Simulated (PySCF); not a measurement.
Acid–base and redox partners of OS(=O)(=O)O. Gas-phase values, no solvent. One relaxed conformer stands for each flexible species; it need not be the lowest. Strings in code marks are SMILES.

The HOMO–LUMO gap from two functionals at the same geometries (PBE0-D3(BJ)/def2-TZVP), both in PySCF: PBE-D3(BJ)/def2-TZVP and ωB97X-D3(BJ)/def2-TZVP. 

```tsv
species	PBE-D3(BJ)/def2-TZVP (eV)	ωB97X-D3(BJ)/def2-TZVP (eV)
neutral parent (`O=S(O)(O)=O` (O–S–O–H torsion -162°, O–S–O–H torsion -27°))	7.10	14.22
proton added at O1 (`O=S(O)(O)=[OH+]` (O–S–O–H torsion -40°, O–S–O–H torsion -40°))	8.06	15.56
proton added at O4 (`O=S(=O)(O)[OH2+]` (not the most basic site))	6.21	13.90
```

Over these rows, drawn at random from the members with no instability flagged (it was tested for open shells, ions and some series alone), PBE minus ωB97X-D3(BJ): mean -7.44 eV, from -7.69 eV to -7.12 eV.
